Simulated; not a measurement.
Q: Charge is removed step by step from the 2s down level of Al+, starting from [He] 2s(up 1, down 1) 2p6 3s2. Method: scalar-relativistic Kohn-Sham, LDA (Slater exchange, Perdew-Wang correlation), spin-polarised, spherical densities, point nucleus; computed with a radial shooting solver on a logarithmic mesh with Libxc functionals. At the starting occupation the eigenvalue is -115.87 eV. Estimate the energy to remove one whole electron from this level, the eigenvalue at the end, and how far E(n) bends from a straight line.

A: Delta-SCF 129.31 eV; final eigenvalue -143.11 eV; the deviation from the straight line is -3.407 eV at 0.5 electron removed, the largest on the grid computed. Slater's transition state (half an electron removed) gives 129.23 eV. Integrating minus the eigenvalue over the occupation (Janak's theorem) gives 129.32 eV. In this scalar-relativistic scheme the density is built from large components alone, so the theorem holds only approximately. The mean slope of the eigenvalue, de/dn, is 27.2 eV per electron.

Run times: 5 timed runs behind this took 0.09 s of wall time each, on one thread of Arm Neoverse V2. The hosts were shared, so the times are rough.
